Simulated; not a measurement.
Correlation energies from several functionals, in hartree. Species: Mg+ [Ne] 3s1; Se4+ [Ar] 3d10 4s2; Cs [Xe] 6s1; Sr+ [Kr] 5s1. Method: non-relativistic Kohn-Sham, exchange-only B88, spin-polarised, spherical densities, point nucleus; computed with a radial shooting solver on a logarithmic mesh with Libxc functionals. Every spin shell is full or empty, so the densities are truly spherical. Functionals are evaluated on that one density, not self-consistently.

| functional | Mg+ | Se4+ | Cs | Sr+ |
|---|---|---|---|---|
| PW92 | -0.84136 | -2.8614 | -5.2559 | -3.4016 |
| PZ | -0.83822 | -2.8586 | -5.2566 | -3.3996 |
| PBE | -0.38143 | -1.4938 | -2.9535 | -1.8238 |
| PBEsol | -0.45097 | -1.7120 | -3.3387 | -2.0842 |
| P86 | -0.42724 | -1.7032 | -3.3542 | -2.0788 |
| TPSS | -0.38289 | -1.4979 | -2.9539 | -1.8254 |
| SCAN | -0.37916 | -1.5048 | -2.9510 | -1.8256 |
| B95 | -0.44135 | -1.8307 | -3.6112 | -2.2068 |

Run times: 4 timed runs behind this needed 0.11 to 0.25 s of wall time each, on one thread (processor not recorded).
